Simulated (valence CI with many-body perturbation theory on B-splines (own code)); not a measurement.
# Sensitivity of CI+MBPT for Fe VI

Level of theory: relativistic CI+MBPT: three valence electrons over a frozen Dirac-Fock core [Ar], a basis of 6 s, 6 p, 5 d, 5 f, 1 g functions for each j, with the one-electron correlation potential Σ1 (screened to all orders), the two-electron term Σ2, the three-electron term Σ3, Breit, model QED; selected single and double excitations, second order for the rest, scaled by the run's own slope (own B-spline code, finite nucleus).

Against 24 measured levels this calculation errs by 889 cm⁻¹ on average and by 1749 at most. Only levels of the ground parity were solved; by the run's estimate the other parity begins above the list, which can be wrong where configurations are misplaced.

The reference run has the lowest level 3d³ ⁴F_3/2 and an ionisation energy of 98.6672 eV. Its largest variational space holds 4403 state functions.

Names give the largest LS component (configuration and term), which can be under half, so a name can repeat, a term be missing and a line seem to break the LS rules; names also repeat where a configuration has a term twice.

Changed runs:
A. three-electron term on → off
B. scale of Σ1 1 → 0
C. scale of Σ1 1 → 0; scale of Σ2 1 → 0; three-electron term on → off
D. correlating orbitals by l 3 3 3 3 1 → 0 0 0 0 0 (bad on purpose)

Excitation energies of the reference run in cm⁻¹, and shifts in cm⁻¹:

```tsv
Level	Reference	A	B	C	D
3d³ ⁴F_5/2	505	-0.9	-39	-76	-0.8
3d³ ⁴F_7/2	1176	-1.2	-90	-173	+0.5
3d³ ⁴F_9/2	1983	-0.4	-148	-284	+5.3
3d³ ⁴P_1/2	19579	-8.7	-278	+858	+1036
3d³ ⁴P_3/2	19784	-21	-286	+831	+1053
3d³ ⁴P_5/2	20443	+2.3	-341	+741	+1035
3d³ ²G_7/2	20525	+470	-339	+1050	+1447
3d³ ²G_9/2	21207	+460	-383	+966	+1446
3d³ ²P_3/2	27242	-456	-365	+75	+2440
3d³ ²P_1/2	27534	-939	-396	-321	+2326
3d³ ²H_9/2	28082	+4.8	-464	+1061	+1490
3d³ ²H_11/2	28552	-5.8	-491	+1013	+1490
Ionisation energy (eV)	98.6672	-0.00021	-2.0451	-4.7371	+0.1741
```

Run times: 4 timed runs behind this needed 9 to 18 s of wall time each, on one thread of Arm Neoverse V2. The hosts were shared with other jobs.
